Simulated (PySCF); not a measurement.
Predicted microwave data (PBE0/pcSseg-1 in PySCF (dipole) on a GFN2-xTB geometry, gas phase) for one isomer of C8H14:

| Item | Value |
| --- | --- |
| Rotational constants | A = 4115, B = 1340, C = 1110 MHz |
| Dipole components | \|μa\| = 0.46 D, \|μb\| = 0.00 D, \|μc\| = 0.01 D |
| Inertial defect | -44.91 u·Å² |
| κ | -0.85 |

**Question.** Which candidate fits, each taken in the one conformer that was computed?
A. `[CH2:1]=[C:2]1[CH2:3][CH2:4][CH2:5][C@H:6]([CH3:7])[CH2:8]1` with C1–C2–C3–C4 122°, C2–C3–C4–C5 56°, C3–C4–C5–C6 -58°, C4–C5–C6–C7 180°
B. `[CH2:1]1[CH2:2][CH:3]([CH:4]2[CH2:5][CH2:6][CH2:7]2)[CH2:8]1` with C2–C3–C4–C5 76°, C8–C1–C2–C3 -10°, C1–C2–C3–C4 129°, C3–C4–C5–C6 129°, C4–C5–C6–C7 -10°
C. `[CH2:1]=[C:2]=[C:3]([CH3:4])[CH2:5][CH2:6][CH2:7][CH3:8]` with C2–C3–C5–C6 -96°, C3–C5–C6–C7 180°, C5–C6–C7–C8 180°
D. `[CH2:1]=[CH:2][C@@H:3]([CH3:4])[CH:5]=[C:6]([CH3:7])[CH3:8]` with C1–C2–C3–C4 -4°, C2–C3–C5–C6 119°
E. `[CH3:1][CH2:2][C@@H:3]1[CH2:4][CH2:5][C@H:6]2[CH2:7][C@@H:8]12` with C1–C2–C3–C4 -171°, C2–C3–C4–C5 -152°, C3–C4–C5–C6 29°, C4–C5–C6–C7 -83°, C5–C6–C7–C8 96°
F. `[CH2:1]=[CH:2][CH:3]1[CH2:4][CH2:5][CH2:6][CH2:7][CH2:8]1` with C1–C2–C3–C4 -120°, C2–C3–C4–C5 -179°, C3–C4–C5–C6 58°, C4–C5–C6–C7 -57°, C5–C6–C7–C8 57°

**Answer.** F. It is C=CC1CCCCC1, an asymmetric top, point group Cs. The candidates at the same level (rigid rotor, commonest isotopes):

```tsv
SMILES	A (MHz)	B (MHz)	C (MHz)	μa (D)	μb (D)	μc (D)	Δ (u·Å²)	point group	rotor
CC[C@@H]1CC[C@H]2C[C@@H]12	3666	1541	1207	0.06	0.10	0.15	-47.07	C1	asymmetric top
C=C1CCC[C@H](C)C1	3077	1748	1232	0.47	0.38	0.03	-43.22	C1	asymmetric top
C=C[C@@H](C)C=C(C)C	3664	1013	976.0	0.69	0.25	0.19	-119.09	C1	near-prolate asymmetric top
C=C=C(C)CCCC	3672	860.6	762.6	0.51	0.41	0.03	-62.11	C1	near-prolate asymmetric top
C1CC(C2CCC2)C1	5190	1218	1058	0.00	0.00	0.00	-34.67	C2h	near-prolate asymmetric top
C=CC1CCCCC1	4115	1340	1110	0.46	0.00	0.01	-44.91	Cs	asymmetric top
```

`C1CC(C2CCC2)C1` has A 26 % too high; `C=C[C@@H](C)C=C(C)C` has B 24 % too low; `C=C1CCC[C@H](C)C1` has B 30 % too high; `CC[C@@H]1CC[C@H]2C[C@@H]12` has B 15 % too high; `C=C=C(C)CCCC` has B 36 % too low. In the right answer the mirror of this Cs structure is the ac plane, so μb vanishes by symmetry. No structure here is proved a minimum.

Time and hardware: 6 timed runs behind this (PBE0/pcSseg-1 NMR shielding; inputs of 22 atoms) needed 31 s to 1.7 min of wall time each (median 37 s), on one thread of Intel Xeon Platinum 8375C or Intel Xeon at 2.5 GHz (where recorded). Some hosts were shared with other jobs.
